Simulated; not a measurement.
**Nudged elastic band run: BClF₂H₄Si**

Input file:

```yaml
crystal:
  periodic: [false, false, false]
  atoms:
    - { symbol: B, position_ang: [0.073574, 0.668262, -0.239334] }
    - { symbol: F, position_ang: [-0.561216, 1.385029, 0.661527] }
    - { symbol: Cl, position_ang: [1.764314, 0.977039, -0.592503] }
    - { symbol: F, position_ang: [-0.576306, -0.277981, -0.88741] }
    - { symbol: Si, position_ang: [0.44049, -2.700311, 1.219239] }
    - { symbol: H, position_ang: [-0.910684, -3.172317, 0.824029] }
    - { symbol: H, position_ang: [1.342442, -2.707791, 0.040597] }
    - { symbol: H, position_ang: [0.993407, -3.57999, 2.281108] }
    - { symbol: H, position_ang: [0.338579, -1.31364, 1.750148] }
basis:
  gaussian: { orbitals: "6-31G*" }
hamiltonian:
  xc: b3lyp
  dispersion: d4
neb:
  order_check: false
  images: 7
  f_tol: 0.05
  max_iterations: 50
  final_atoms:
    - { symbol: B, position_ang: [0.05526758, -0.66088641, -0.27595063] }
    - { symbol: F, position_ang: [0.68053476, 0.40244662, 1.98747957] }
    - { symbol: Cl, position_ang: [1.0617724, 0.07963927, -1.52745559] }
    - { symbol: F, position_ang: [-1.07253448, -0.01352832, 0.03320036] }
    - { symbol: Si, position_ang: [0.51780642, -2.4389197, 0.57879309] }
    - { symbol: H, position_ang: [0.3051739, -3.53468113, -0.40846034] }
    - { symbol: H, position_ang: [1.94219422, -2.45047968, 0.9962828] }
    - { symbol: H, position_ang: [-0.34945203, -2.69559273, 1.75989279] }
    - { symbol: H, position_ang: [-0.23616277, 0.59030208, 1.91361896] }
  initial_path:
    images:
      - { positions_ang: [[0.073574, 0.668262, -0.239334], [-0.561216, 1.385029, 0.661527], [1.764314, 0.977039, -0.592503], [-0.576306, -0.277981, -0.88741], [0.44049, -2.700311, 1.219239], [-0.910684, -3.172317, 0.824029], [1.342442, -2.707791, 0.040597], [0.993407, -3.57999, 2.281108], [0.338579, -1.31364, 1.750148]] }
      - { positions_ang: [[0.06276573, 0.50072053, -0.18456893], [-0.41759173, 1.04433177, 0.9085114], [1.73578954, 0.7207148, -0.67767695], [-0.70865828, -0.20550886, -0.83860351], [0.44369784, -2.54592363, 1.09536619], [-0.80159843, -3.13462743, 0.64288326], [1.46270732, -2.64423007, 0.12586071], [0.81652227, -3.21636189, 2.25420147], [0.31096574, -1.24081521, 1.73142735]] }
      - { positions_ang: [[0.05195746, 0.33317905, -0.12980385], [-0.27396746, 0.70363454, 1.1554958], [1.70726507, 0.46439059, -0.7628509], [-0.84101057, -0.13303671, -0.78979701], [0.44690569, -2.39153627, 0.97149338], [-0.69251286, -3.09693786, 0.46173752], [1.58297264, -2.58066915, 0.21112442], [0.63963754, -2.85273378, 2.22729494], [0.28335248, -1.16799041, 1.71270669]] }
      - { positions_ang: [[0.0411492, 0.16563758, -0.07503878], [-0.13034319, 0.3629373, 1.40248021], [1.67874061, 0.20806639, -0.84802485], [-0.97336285, -0.06056457, -0.74099052], [0.45011353, -2.2371489, 0.84762057], [-0.5834273, -3.05924829, 0.28059178], [1.70323796, -2.51710822, 0.29638813], [0.46275282, -2.48910567, 2.20038841], [0.25573922, -1.09516562, 1.69398604]] }
      - { positions_ang: [[0.03034093, -0.0019039, -0.0202737], [0.01328109, 0.02224007, 1.64946461], [1.65021614, -0.04825781, -0.9331988], [-1.10571513, 0.01190758, -0.69218402], [0.45332137, -2.08276154, 0.72374776], [-0.47434173, -3.02155872, 0.09944605], [1.82350328, -2.45354729, 0.38165184], [0.28586809, -2.12547757, 2.17348189], [0.22812596, -1.02234083, 1.67526539]] }
      - { positions_ang: [[0.03657259, -0.16664953, -0.08419293], [0.1800945, 0.11729171, 1.73396835], [1.50310521, -0.01628354, -1.081763], [-1.09741997, 0.00554861, -0.51083793], [0.46944263, -2.17180108, 0.68750909], [-0.27946282, -3.14983932, -0.02753055], [1.85317602, -2.45278039, 0.53530958], [0.12703806, -2.26800636, 2.07008461], [0.11205378, -0.6191801, 1.73485378]] }
      - { positions_ang: [[0.04280426, -0.33139516, -0.14811217], [0.34690792, 0.21234335, 1.81847209], [1.35599427, 0.01569073, -1.2303272], [-1.08912481, -0.00081037, -0.32949183], [0.48556389, -2.26084062, 0.65127043], [-0.08458391, -3.27811993, -0.15450715], [1.88284875, -2.45201349, 0.68896732], [-0.03179197, -2.41053515, 1.96668734], [-0.0040184, -0.21601937, 1.79444217]] }
      - { positions_ang: [[0.04903592, -0.49614078, -0.2120314], [0.51372134, 0.30739498, 1.90297583], [1.20888334, 0.047665, -1.3788914], [-1.08082965, -0.00716934, -0.14814574], [0.50168516, -2.34988016, 0.61503176], [0.11029499, -3.40640053, -0.28148374], [1.91252149, -2.45124658, 0.84262506], [-0.190622, -2.55306394, 1.86329006], [-0.12009059, 0.18714136, 1.85403056]] }
      - { positions_ang: [[0.05526758, -0.66088641, -0.27595063], [0.68053476, 0.40244662, 1.98747957], [1.0617724, 0.07963927, -1.52745559], [-1.07253448, -0.01352832, 0.03320036], [0.51780642, -2.4389197, 0.57879309], [0.3051739, -3.53468113, -0.40846034], [1.94219422, -2.45047968, 0.9962828], [-0.34945203, -2.69559273, 1.75989279], [-0.23616277, 0.59030208, 1.91361896]] }
```

Command:

```bash
$ dft run input.yaml --threads 2 --pin off --max-ram 3072MiB --backend cpu --events-out ev --progress --plain --runs-dir out
```

Output, in part (warnings, iteration lines, the closing report on the highest movable image, with atoms numbered from 0):

```
NEB end point (image 0): max|allowed force component| = 1.582e-2 eV/Å (the criterion of neb.relax_end_points is 1.000e-2)
NEB end point (image 8): max|allowed force component| = 1.366e-2 eV/Å (the criterion of neb.relax_end_points is 1.000e-2)
NEB iter   1: max|band force component| = 8.641e1 eV/Å  barrier→ = 15.8997 eV  barrier← = 13.9940 eV  Δτ_max = 0.2000 Å  (227 SCF iters)
NEB iter   2: max|band force component| = 2.353e1 eV/Å  barrier→ = 5.1065 eV  barrier← = 3.2008 eV  Δτ_max = 0.2000 Å  (222 SCF iters)
NEB iter   3: max|band force component| = 1.458e1 eV/Å  barrier→ = 3.4167 eV  barrier← = 1.5110 eV  Δτ_max = 0.2000 Å  (215 SCF iters)
NEB iter   4: max|band force component| = 5.942e0 eV/Å  barrier→ = 3.0767 eV  barrier← = 1.1709 eV  Δτ_max = 0.1988 Å  (202 SCF iters)
NEB iter   5: max|band force component| = 2.358e0 eV/Å  barrier→ = 3.0635 eV  barrier← = 1.1578 eV  Δτ_max = 0.1656 Å  (198 SCF iters)
NEB iter   6: max|band force component| = 9.001e-1 eV/Å  barrier→ = 3.0459 eV  barrier← = 1.1402 eV  Δτ_max = 0.1529 Å  (193 SCF iters)
NEB iter   7: max|band force component| = 7.027e-1 eV/Å  barrier→ = 3.0072 eV  barrier← = 1.1015 eV  Δτ_max = 0.1264 Å  (191 SCF iters)
NEB iter   8: max|band force component| = 8.161e-1 eV/Å  barrier→ = 2.9260 eV  barrier← = 1.0203 eV  Δτ_max = 0.0634 Å  (190 SCF iters)
NEB iter   9: max|band force component| = 5.742e-1 eV/Å  barrier→ = 2.8799 eV  barrier← = 0.9742 eV  Δτ_max = 0.0635 Å  (187 SCF iters)
NEB iter  10: max|band force component| = 1.029e0 eV/Å  barrier→ = 2.9184 eV  barrier← = 1.0127 eV  Δτ_max = 0.0318 Å  (186 SCF iters)
NEB iter  11: max|band force component| = 4.235e-1 eV/Å  barrier→ = 2.9458 eV  barrier← = 1.0401 eV  CI = image 4  Δτ_max = 0.0317 Å  (187 SCF iters)
NEB iter  12: max|band force component| = 5.163e-1 eV/Å  barrier→ = 2.9490 eV  barrier← = 1.0433 eV  CI = image 4  Δτ_max = 0.0159 Å  (182 SCF iters)
NEB iter  13: max|band force component| = 3.322e-1 eV/Å  barrier→ = 2.9453 eV  barrier← = 1.0396 eV  CI = image 4  Δτ_max = 0.0318 Å  (171 SCF iters)
NEB iter  14: max|band force component| = 7.022e-1 eV/Å  barrier→ = 2.9374 eV  barrier← = 1.0317 eV  CI = image 4  Δτ_max = 0.0159 Å  (170 SCF iters)
NEB iter  15: max|band force component| = 3.341e-1 eV/Å  barrier→ = 2.9349 eV  barrier← = 1.0291 eV  CI = image 4  Δτ_max = 0.0159 Å  (164 SCF iters)
NEB iter  16: max|band force component| = 1.741e-1 eV/Å  barrier→ = 2.9334 eV  barrier← = 1.0277 eV  CI = image 4  Δτ_max = 0.0317 Å  (166 SCF iters)
NEB iter  17: max|band force component| = 2.765e-1 eV/Å  barrier→ = 2.9331 eV  barrier← = 1.0274 eV  CI = image 4  Δτ_max = 0.0159 Å  (170 SCF iters)
NEB iter  18: max|band force component| = 1.580e-1 eV/Å  barrier→ = 2.9340 eV  barrier← = 1.0283 eV  CI = image 4  Δτ_max = 0.0159 Å  (167 SCF iters)
NEB iter  19: max|band force component| = 1.783e-1 eV/Å  barrier→ = 2.9337 eV  barrier← = 1.0280 eV  CI = image 4  Δτ_max = 0.0080 Å  (161 SCF iters)
NEB iter  20: max|band force component| = 9.902e-2 eV/Å  barrier→ = 2.9334 eV  barrier← = 1.0277 eV  CI = image 4  Δτ_max = 0.0079 Å  (162 SCF iters)
NEB iter  21: max|band force component| = 3.328e-2 eV/Å  barrier→ = 2.9332 eV  barrier← = 1.0275 eV  CI = image 4  Δτ_max = 0.0000 Å  (343 SCF iters)
Total energy: -26576.70659268 eV, -976.6759529422 hartree
Atom 0 at     0.147750    -0.242813     0.027499 Å, force    -0.006056     0.015695    -0.000347 eV/Å
Atom 1 at    -0.058830     0.533957     1.455933 Å, force     0.007168    -0.008928    -0.004962 eV/Å
Atom 2 at     1.615939     0.401490    -0.772349 Å, force    -0.006318    -0.005529     0.003554 eV/Å
Atom 3 at    -1.012627    -0.178584    -0.627864 Å, force     0.001855    -0.002433     0.007123 eV/Å
Atom 4 at     0.469434    -2.305007     0.784062 Å, force     0.003356    -0.010887     0.008338 eV/Å
Atom 5 at    -0.628690    -3.074164     0.152598 Å, force     0.002154    -0.000261    -0.005656 eV/Å
Atom 6 at     1.799001    -2.713362     0.279274 Å, force     0.001788     0.000792     0.002422 eV/Å
Atom 7 at     0.428189    -2.566756     2.256394 Å, force    -0.004312    -0.001562    -0.002925 eV/Å
Atom 8 at     0.144434    -0.576462     1.501854 Å, force     0.000365     0.013113    -0.007549 eV/Å
Dipole moment:    -0.025033    -0.376209     0.320452 e Å
```

The forces met the threshold. Neighbouring images differ by up to 2.2 eV, so the band resolves the path poorly. A vibrational analysis at the climbing image gives 2 clearly imaginary modes (1144i, 83i cm⁻¹): a point of higher order, so a lower path passes nearby. The orbitals stay closed-shell, which can raise the energy where a bond breaks towards radicals; this wasn't checked here.

Final band (atoms are numbered from 1 in the order of the input):

```csv
image,path coordinate (Å),energy (kJ/mol),B1–F2 (Å),Si5–H9 (Å),B1–Si5 (Å)
0,0.00,0.0,1.31,1.49,3.69
1,0.83,1.3,1.31,1.49,3.69
2,1.66,8.2,1.32,1.48,3.40
3,2.50,66.3,1.34,1.50,2.79
4,3.33,283.0,1.64,1.90,2.22
5,4.23,204.7,2.20,2.50,2.05
6,5.12,193.2,2.49,2.93,2.03
7,6.02,187.3,2.52,3.21,2.03
8,6.91,183.9,2.58,3.40,2.03
```

Run time: 7.8 min on 2 threads of Intel(R) Xeon(R) Platinum 8175M CPU @ 2.50GHz (Skylake/Cascade Lake) (shared host), peak memory 0.21 GiB.
